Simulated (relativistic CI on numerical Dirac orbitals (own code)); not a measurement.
Energy levels of Ts⁵⁷⁺

Calculated at this level of theory: Dirac-Coulomb-Breit CI, orbitals from a KLI potential per configuration, a model potential for QED, unscaled Slater integrals (own radial code, finite nucleus).

Configurations in the expansion (outside the closed core [Ar] 3d10 4s2): 4p6.4d10.4f14, 4p6.4d10.4f13.5s, 4p6.4d10.4f12.5s2, 4p6.4d10.4f13.5p, 4p6.4d10.4f12.5s.5p, 4p6.4d9.4f14.5s, 4p6.4d9.4f13.5s2, 4p6.4d10.4f13.5d, 4p6.4d10.4f12.5s.5d, 4p6.4d10.4f12.5p2, 4p6.4d9.4f13.5s.5p, 4p6.4d9.4f14.5p, 4p6.4d10.4f13.5f, 4p6.4d10.4f12.5p.5d, 4p6.4d8.4f14.5s2, 4p6.4d10.4f13.6s, 4p6.4d10.4f13.5g, 4p6.4d9.4f13.5s.5d, 4p6.4d9.4f13.5p2, 4p5.4d10.4f13.5s2, 4p6.4d10.4f12.5d2, 4p6.4d9.4f14.5d, 4p6.4d10.4f13.6p, 4p6.4d8.4f14.5s.5p, 4p5.4d10.4f14.5s, 4p6.4d9.4f13.5p.5d, 4p6.4d10.4f13.6d, 4p5.4d10.4f13.5s.5p, 4p6.4d9.4f14.5f, 4p6.4d8.4f14.5s.5d, 4p6.4d8.4f14.5p2, 4p6.4d10.4f13.6f, 4p5.4d9.4f14.5s2, 4p6.4d9.4f13.5d2, 4p6.4d9.4f14.6s, 4p6.4d10.4f13.7s. Levels of other configurations are missing.

| No. | Configuration | Term | J | E (eV) | % | Next component (%) |
| --- | --- | --- | --- | --- | --- | --- |
| 1 | 4p6.4d10.4f14 | 1S | 0 | 0.00 | 100 |  |
| 2 | 4p6.4d10.4f13.5s | 3F° | 4 | 447.14 | 100 |  |
| 3 | 4p6.4d10.4f13.5s | 1F° | 3 | 448.57 | 54 | 46 3F° |
| 4 | 4p6.4d10.4f13.5s | 3F° | 2 | 495.61 | 100 |  |
| 5 | 4p6.4d10.4f13.5s | 3F° | 3 | 496.76 | 54 | 46 1F° |
| 6 | 4p6.4d10.4f13.5p | 3D | 3 | 572.09 | 55 | 29 3F |
| 7 | 4p6.4d10.4f13.5p | 3G | 4 | 573.06 | 42 | 33 1G |
| 8 | 4p6.4d10.4f13.5p | 3G | 3 | 620.65 | 74 | 19 1F |
| 9 | 4p6.4d10.4f13.5p | 3F | 2 | 622.88 | 44 | 33 1D |
| 10 | 4p6.4d10.4f12.5s2 | 3H | 6 | 907.71 | 91 | 9 1I |
| 11 | 4p6.4d10.4f12.5s2 | 3F | 4 | 909.89 | 60 | 36 1G |
| 12 | 4p6.4d10.4f12.5s2 | 1D | 2 | 918.90 | 52 | 31 3P |
| 13 | 4p6.4d10.4f12.5s2 | 3P | 0 | 933.69 | 53 | 46 1S |
| 14 | 4p6.4d10.4f12.5s2 | 3H | 5 | 955.11 | 100 |  |
| 15 | 4p6.4d10.4f13.5p | 1D | 2 | 956.04 | 53 | 41 3D |
| 16 | 4p6.4d10.4f13.5p | 3G | 5 | 956.94 | 100 |  |
| 17 | 4p6.4d10.4f12.5s2 | 1G | 4 | 958.05 | 39 | 37 3F |
| 18 | 4p6.4d10.4f13.5p | 1F | 3 | 958.73 | 42 | 39 3D |
| 19 | 4p6.4d10.4f12.5s2 | 3F | 3 | 958.89 | 100 |  |
| 20 | 4p6.4d10.4f13.5p | 3F | 4 | 961.92 | 72 | 24 1G |
| 21 | 4p6.4d10.4f12.5s2 | 3P | 2 | 966.74 | 57 | 37 3F |
| 22 | 4p6.4d10.4f12.5s2 | 1I | 6 | 968.08 | 91 | 9 3H |
| 23 | 4p6.4d10.4f12.5s2 | 3P | 1 | 972.09 | 100 |  |
| 24 | 4p6.4d10.4f13.5p | 3D | 1 | 1002.78 | 99 | 1 4p6.4d9.4f14.5s 3D |
| 25 | 4p6.4d10.4f12.5s2 | 3H | 4 | 1005.13 | 72 | 25 1G |
| 26 | 4p6.4d10.4f13.5p | 3G | 4 | 1006.52 | 54 | 42 1G |
| 27 | 4p6.4d10.4f13.5p | 3F | 2 | 1007.66 | 53 | 33 3D |
| 28 | 4p6.4d10.4f13.5p | 3F | 3 | 1009.66 | 47 | 26 1F |
| 29 | 4p6.4d10.4f12.5s2 | 3F | 2 | 1012.61 | 46 | 42 1D |
| 30 | 4f12(3H).5s<4H>.5p | 5G° | 6 | 1018.54 | 37 | 19 5H° |
| 31 | 4f12(1G).5s<2G>.5p | 3G° | 4 | 1020.94 | 22 | 20 3F° |
| 32 | 4p6.4d9.4f14.5s | 3D | 3 | 1023.78 | 95 | 2 4p6.4d10.4f13.5p 3F |
| 33 | 4p6.4d9.4f14.5s | 1D | 2 | 1026.78 | 57 | 39 3D |
| 34 | 4f12(3H).5s<4H>.5p | 3I° | 7 | 1027.25 | 46 | 26 5H° |
| 35 | 4p6.4d10.4f12.5s.5p | 3H° | 6 | 1028.14 | 28 | 23 3I° |
| 36 | 4f12(3H).5s<2H>.5p | 3G° | 5 | 1028.26 | 41 | 21 3H° |
| 37 | 4f12(3F).5s<4F>.5p | 3G° | 5 | 1029.62 | 39 | 16 5F° |
| 38 | 4f12(1D).5s<2D>.5p | 3D° | 2 | 1030.11 | 27 | 25 3F° |
| 39 | 4p6.4d10.4f12.5s.5p | 3F° | 4 | 1030.12 | 26 | 21 1G° |
| 40 | 4f12(3F).5s<2F>.5p | 3D° | 3 | 1030.20 | 25 | 24 3F° |
| 41 | 4p6.4d10.4f12.5s2 | 1S | 0 | 1030.95 | 53 | 47 3P |
| 42 | 4f12(3P).5s<4P>.5p | 3D° | 3 | 1038.87 | 28 | 26 3F° |
| 43 | 4f12(1D).5s<2D>.5p | 3D° | 1 | 1038.91 | 39 | 21 3P° |
| 44 | 4f12(1D).5s<2D>.5p | 3F° | 2 | 1038.98 | 25 | 23 1D° |
| 45 | 4f12(1S).5s<2S>.5p | 3P° | 0 | 1044.94 | 64 | 31 5D° |
| 46 | 4f12(1S).5s<2S>.5p | 3P° | 1 | 1053.69 | 42 | 18 1P° |
| 47 | 4f12(3H).5s<4H>.5p | 5I° | 5 | 1066.59 | 27 | 21 5H° |
| 48 | 4f12(1G).5s<2G>.5p | 3G° | 4 | 1069.13 | 24 | 16 3H° |
| 49 | 4f12(3F).5s<4F>.5p | 5G° | 3 | 1070.04 | 29 | 24 5F° |
| 50 | 4f12(3H).5s<4H>.5p | 5I° | 6 | 1074.91 | 30 | 30 3I° |
| 51 | 4f12(3H).5s<4H>.5p | 3H° | 5 | 1075.63 | 28 | 22 3I° |
| 52 | 4f12(3H).5s<4H>.5p | 3G° | 4 | 1076.53 | 29 | 20 3H° |
| 53 | 4f12(3F).5s<4F>.5p | 3D° | 2 | 1076.78 | 22 | 21 5F° |
| 54 | 4f12(3F).5s<4F>.5p | 3G° | 5 | 1078.34 | 29 | 20 3H° |
| 55 | 4p6.4d10.4f12.5s.5p | 1G° | 4 | 1078.57 | 21 | 20 3F° |
| 56 | 4f12(3F).5s<2F>.5p | 3F° | 3 | 1079.15 | 27 | 27 3G° |
| 57 | 4f12(3F).5s<4F>.5p | 5G° | 4 | 1079.46 | 29 | 25 3G° |
| 58 | 4f12(3F).5s<2F>.5p | 3G° | 3 | 1079.71 | 26 | 19 3F° |
| 59 | 4f12(1I).5s<2I>.5p | 3K° | 6 | 1079.94 | 38 | 31 3I° |
| 60 | 4f12(3F).5s<2F>.5p | 3F° | 2 | 1081.08 | 29 | 24 3D° |
| 61 | 4f12(3P).5s<4P>.5p | 5D° | 1 | 1082.56 | 43 | 27 5P° |
| 62 | 4f12(3P).5s<4P>.5p | 3D° | 3 | 1087.31 | 30 | 20 5D° |
| 63 | 4f12(3P).5s<2P>.5p | 3D° | 2 | 1087.40 | 25 | 15 3P° |
| 64 | 4f12(1I).5s<2I>.5p | 3K° | 7 | 1088.01 | 37 | 30 3I° |
| 65 | 4f12(3P).5s<2P>.5p | 3P° | 1 | 1088.18 | 33 | 21 3D° |
| 66 | 4f12(1I).5s<2I>.5p | 3H° | 6 | 1088.62 | 38 | 28 1I° |
| 67 | 4f12(1I).5s<2I>.5p | 3I° | 5 | 1089.39 | 35 | 30 1H° |
| 68 | 4f12(3P).5s<2P>.5p | 3P° | 0 | 1092.51 | 49 | 28 5D° |
| 69 | 4f12(3P).5s<4P>.5p | 5D° | 2 | 1092.85 | 35 | 27 3P° |
| 70 | 4f12(3P).5s<2P>.5p | 3D° | 1 | 1092.99 | 47 | 21 5P° |

Energies count from the lowest computed level; ° marks odd parity. Percentages are summed over parent terms; the parents shown are those of the largest component, closed shells are left out there, and <> holds an intermediate term.

The mean weight of the leading LS term, summed over parents, in these 70 levels is 49 %, and that of the leading jj configuration (from the same eigenvectors) 99 %, so jj coupling describes them better and the LS labels are nominal.

At this charge energies of transitions that change n are usually good to better than 1 %, and those within a shell (Δn = 0) to a few per cent.

LS names give the leading component of a level, which can be under half, so a name can repeat, a term be missing and a line seem to break the LS rules.

Timing: the run behind this took 12 s of wall time on one thread (processor not recorded).
